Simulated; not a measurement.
C₁₂H₈BrI, relaxed as a singlet with RKS PBE-D4/def2-SVP, starting from the GFN2-xTB geometry. Force threshold 0.03 eV/Å.

In the def2 sets I takes a core potential; there is no spin–orbit coupling.

Start:

Cartesian coordinates in Å:
```
Br 1.7685 -1.5996 1.5859
C -0.4964 2.7564 2.1446
C -1.4186 1.7238 2.1462
C -1.2480 0.6450 1.2981
C -0.1537 0.5807 0.4431
C 0.7598 1.6276 0.4540
C 0.5958 2.7119 1.2955
I 2.4334 1.5825 -0.8482
C 0.8630 -1.6398 -0.0957
C 1.0548 -2.7191 -0.9397
C 0.3972 -2.7533 -2.1571
C -0.4454 -1.7166 -2.5216
C -0.6298 -0.6420 -1.6706
C 0.0262 -0.5855 -0.4469
H -0.6240 3.6014 2.8036
H -2.2689 1.7543 2.8103
H -1.9608 -0.1673 1.2951
H 1.3180 3.5140 1.2924
H 1.7158 -3.5199 -0.6456
H 0.5482 -3.5907 -2.8209
H -0.9577 -1.7401 -3.4708
H -1.2773 0.1760 -1.9516
```

```tsv
step	energy (eV)	largest force component (eV/Å)	SCF passes
1	-90677.9350	0.824	25
2	-90678.1048	0.306	22
3	-90678.1191	0.063	22
4	-90678.1202	0.029	22
```

Force components are those of the run's own axes.

End:

| atom | x (Å) | y (Å) | z (Å) |
| --- | --- | --- | --- |
| Br1 | 1.7969 | -1.6704 | 1.5746 |
| C2 | -0.5179 | 2.8007 | 2.1697 |
| C3 | -1.4355 | 1.7395 | 2.1680 |
| C4 | -1.2357 | 0.6474 | 1.3132 |
| C5 | -0.1229 | 0.5886 | 0.4479 |
| C6 | 0.7806 | 1.6738 | 0.4602 |
| C7 | 0.5937 | 2.7720 | 1.3140 |
| I8 | 2.4653 | 1.6719 | -0.8318 |
| C9 | 0.8808 | -1.6799 | -0.0944 |
| C10 | 1.0521 | -2.7776 | -0.9513 |
| C11 | 0.3830 | -2.8015 | -2.1835 |
| C12 | -0.4552 | -1.7377 | -2.5509 |
| C13 | -0.6142 | -0.6457 | -1.6871 |
| C14 | 0.0566 | -0.5892 | -0.4480 |
| H15 | -0.6645 | 3.6635 | 2.8376 |
| H16 | -2.3089 | 1.7597 | 2.8374 |
| H17 | -1.9447 | -0.1948 | 1.3118 |
| H18 | 1.3105 | 3.6057 | 1.3044 |
| H19 | 1.7058 | -3.6077 | -0.6480 |
| H20 | 0.5160 | -3.6634 | -2.8554 |
| H21 | -0.9828 | -1.7548 | -3.5166 |
| H22 | -1.2590 | 0.1997 | -1.9719 |

By distances, no bond broke or formed. The bond that changes most is C5–C6, from 1.39 to 1.41 Å (atoms count from 1).

No frequencies were taken in this run, so the end may be a saddle point.

It took 7.5 s on 4 threads of AMD EPYC 9R45 on a shared host.
